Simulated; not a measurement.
Ionisation ladder of phosphorus, from P I to P IV. Each ion is in the ground configuration listed by NIST, and IE = E(next ion) - E(this ion). Method: non-relativistic Kohn-Sham, r2SCAN, spin-polarised, spherical densities, point nucleus; open shells are filled with parallel spins first; meta-GGA in the generalised Kohn-Sham scheme; computed with a radial shooting solver on a logarithmic mesh with Libxc functionals.

species  configuration  IE, Delta-SCF (eV)  -e(HOMO) (eV)   HOMO  IE, NIST (eV)       kind  error (eV)
P I       [Ne] 3s2 3p3              10.915          6.696  3p up         10.487       exp.      +0.429
P II      [Ne] 3s2 3p2              20.068         15.332  3p up         19.769  semi-emp.      +0.298
P III     [Ne] 3s2 3p1              29.972         24.935  3p up         30.203       exp.      -0.230
P IV          [Ne] 3s2              50.629         45.710     3s         51.444       exp.      -0.815

Reference values: NIST Atomic Spectra Database (exp. = measured, semi-emp. = semi-empirical, theory = theoretical value adopted there). The ionisation energy per charge of the ion left behind rises most, in proportion, at P IV ([Ne] 3s2), from 9.991 to 12.657 eV. Against the entries that are not theoretical the mean signed error is +0.8 % and the largest +4.1 %. Open shells are spherical and high-spin; term and fine-structure splittings are not resolved.

Cost: 5 timed runs behind this took 0.13 to 5.6 s of wall time each (median 0.14 s), on one thread (processor not recorded).
